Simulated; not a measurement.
Input (r2SCAN/def2-TZVPD):

Input:
```yaml
crystal:
  periodic: [false, false, false]
  atoms:
    - {symbol: Hg, position_ang: [-0.00000000, -0.00000000, -0.73352435]}
    - {symbol: Br, position_ang: [0.00000000, 0.00000000, 1.67662709]}
basis:
  gaussian:
    orbitals: def2-TZVPD
hamiltonian:
  xc: {name: r2SCAN}
magnetization: {spin_polarized: true, initial_magnetization: 1}
```

Output:

```
Functional definition: r2SCAN
integrals: 0.04 GiB planned
810 factors; their error is unknown
mean field: 0.37 GiB planned
mean field evaluation 1: about -74223.6099 eV, gradient 1.4e1 eV
mean field evaluation 2: about -74219.0038 eV, gradient 3.2e1 eV
mean field evaluation 4: about -74224.8237 eV, gradient 1.1e0 eV
mean field evaluation 8: about -74224.8229 eV, gradient 3.7e-2 eV
mean field evaluation 16: about -74224.8165 eV, gradient 1.8e-5 eV
mean field -74224.81647556 eV, -2727.7116940893 hartree, gradient 1.8e-5 eV, S^2 0.756220; 0 other end points of the search recorded, 0 dependent functions left out
reference -74224.81649682 eV, -2727.7116948706 hartree; 28, 27 occupied and 75, 76 virtual orbitals, 810 factors
Total energy: -74224.81649682 eV, -2727.7116948706 hartree
```

This state (charge 0, doublet) is run at the relaxed geometry of the species with charge 1 and multiplicity 1.
